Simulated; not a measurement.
Values are calculated unless marked as measured or tabulated.
Mo, 42 electrons, occupied as [Ar] 3d10 4s2 4p5.5 4d5 5s1 5d0.5 (fractional occupations, a model configuration).

Level of theory: scalar-relativistic Kohn-Sham, PBE, spin-polarised, spherical densities, finite nucleus; open shells are filled with parallel spins first (spin-orbit coupling, left out, can overturn this in heavy ions); Fermi nuclear charge, rms radius 4.4091 fm (a radial shooting solver on a logarithmic mesh with Libxc functionals).

Energy parts (Ry):
part                        energy
total                  -8096.07754
kinetic                 8347.55866
electron-nucleus      -19499.54972
Hartree                 3302.95936
exchange-correlation    -247.04583

Orbitals (lengths in bohr, moments of r in powers of bohr; r(max) is where P^2 peaks):
orbital  occ.  eigenvalue (Ry)   r(max)      <r^4>
1s up       1        -1457.237  0.02287  7.208e-06
1s down     1        -1457.231  0.02287  7.208e-06
2s up       1        -206.1004   0.1296   0.001335
2s down     1        -206.0570   0.1296   0.001335
2p up       3        -184.2857   0.1036  0.0009572
2p down     3        -184.2501   0.1036  0.0009568
3s up       1        -35.34876   0.3836    0.06880
3s down     1        -35.32020   0.3837    0.06866
3p up       3        -28.20089   0.3771    0.07605
3p down     3        -28.16875   0.3772    0.07578
3d up       5        -16.57394   0.3225    0.08366
3d down     5        -16.52816   0.3227    0.08292
4s up       1         -5.11758   0.9901      2.925
4s down     1         -4.85565   0.9840      2.851
4p up       3         -3.21514    1.072      4.852
4p down   2.5         -2.93161    1.064      4.769
4d up       5         -0.61679    1.362      33.74
5s up       1         -0.51138    2.753      227.2
5d up     0.5         -0.03592    13.27      73340

The highest occupied level is 5d up at -0.489 eV. Summed over all electrons, <r^2> = 158.5 bohr^2, which gives a Langevin (diamagnetic) susceptibility term of -126 x 10^-6 cm^3/mol. The electron density at the nucleus is 9.269e+04 e/bohr^3 (large components only). The spin density at the nucleus is 9.97 e/bohr^3 (1s -0.17, 2s -0.88, 3s 0.62, 4s -3.46, 5s 13.86).

Empty levels of this run are not shown, since the potential may be unsettled where no density lies.

Timing: the run behind this took 0.49 s of wall time on one thread (processor not recorded).
